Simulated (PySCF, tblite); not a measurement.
Isomers of C8H9O (doublet state), one GFN2-xTB conformer each. Single-point energies are computed at B3LYP/pcH-1 (PySCF, gas phase, no added dispersion term), electronic only. GFN2-xTB treats the open shell by occupation alone, and not every SCF solution was tested for stability.

**Question.** Rank them by B3LYP/pcH-1 energy, lowest first (kJ/mol).
A. `[CH3:1]/[CH:2]=[C:3]1\[CH:4]=[C:5]([CH:6]=[O:7])[C:8]1[CH3:9]` (doublet state) with C4–C5–C6–O7 -179°
B. `[CH3:1][CH2:2][O:3][C@@:4]12[CH:5]=[CH:6][C:7]3[C@@H:8]1[C@@H:9]23` (doublet state) with C1–C2–O3–C4 -63°, C2–O3–C4–C5 92°
C. `[O:1]=[C:2]1[CH:3][C@H:4]([CH:5]2[CH2:6][CH2:7]2)[CH:8]=[CH:9]1` (doublet state) with C3–C4–C5–C6 87°
D. `[CH2:1][C:2](=[O:3])[C:4]1=[CH:5][CH2:6][CH:7]=[CH:8][CH2:9]1` (doublet state) with H–C1–C2–O3 3° and 171°, C1–C2–C4–C5 -30°
E. `C1=CC[C]2OCCC2=C1` [radical]
F. `[CH:1]#[C:2][C@H:3]([CH:4][C:5]([CH3:6])=[O:7])[CH:8]=[CH2:9]` (doublet state) with C2–C3–C4–C5 150°, C3–C4–C5–C6 177°, C2–C3–C8–C9 -149°
G. `[CH2:1]=[C:2][C:3]1=[CH:4][C:5](=[O:6])[CH2:7][CH2:8][CH2:9]1` (doublet state) with C3–C4–C5–O6 -178°, C4–C5–C7–C8 29°, C5–C7–C8–C9 -58°, C7–C8–C9–C3 57°

**Answer.** E (0.0), G (50.9), D (59.9), C (97.8), A (142.6), F (208.0), B (444.0).

As drawn, the highest has a three-membered ring, which the lowest lacks. Neighbours under 21 kJ/mol apart (C=[C]C1=CC(=O)CCC1 and [CH2]C(=O)C1=CCC=CC1) can change places with a better method, another conformer or zero-point energy. GFN2-xTB itself gives, in the same order: 0.0, 132.0, 177.9, 156.5, 247.0, 324.1, 402.9. Both levels put the same isomer lowest; measured from each level's own lowest isomer, the values differ by up to 118.0 kJ/mol ([CH2]C(=O)C1=CCC=CC1: 177.9 against 59.9).

**Question.** What happens when harmonic zero-point energies from GFN2-xTB frequencies are added?

**Answer.** 
| SMILES | ZPE (kJ/mol) | electronic (kJ/mol) | with ZPE (kJ/mol) |
| --- | --- | --- | --- |
| C1=CC[C]2OCCC2=C1 | 382.0 | 0.0 | 0.0 |
| C=[C]C1=CC(=O)CCC1 | 375.1 | 50.9 | 44.1 |
| [CH2]C(=O)C1=CCC=CC1 | 371.7 | 59.9 | 49.6 |
| O=C1[CH][C@H](C2CC2)C=C1 | 377.1 | 97.8 | 93.0 |
| C/C=C1\C=C(C=O)[C]1C | 365.4 | 142.6 | 126.0 |
| C#C[C@H]([CH]C(C)=O)C=C | 361.9 | 208.0 | 187.9 |
| CCO[C@@]12C=C[C]3[C@@H]1[C@H]32 | 374.4 | 444.0 | 436.4 |

The zero-point energies span 20.1 kJ/mol. The order is unchanged.

Wall time of the runs with 18 atoms in the input: PySCF (7 runs), 93 s to 3.7 min each. They ran on one thread of various AMD EPYC, Arm Neoverse and Intel Xeon processors. The times give a sense of scale. The hosts were shared with other jobs, which can slow a run.
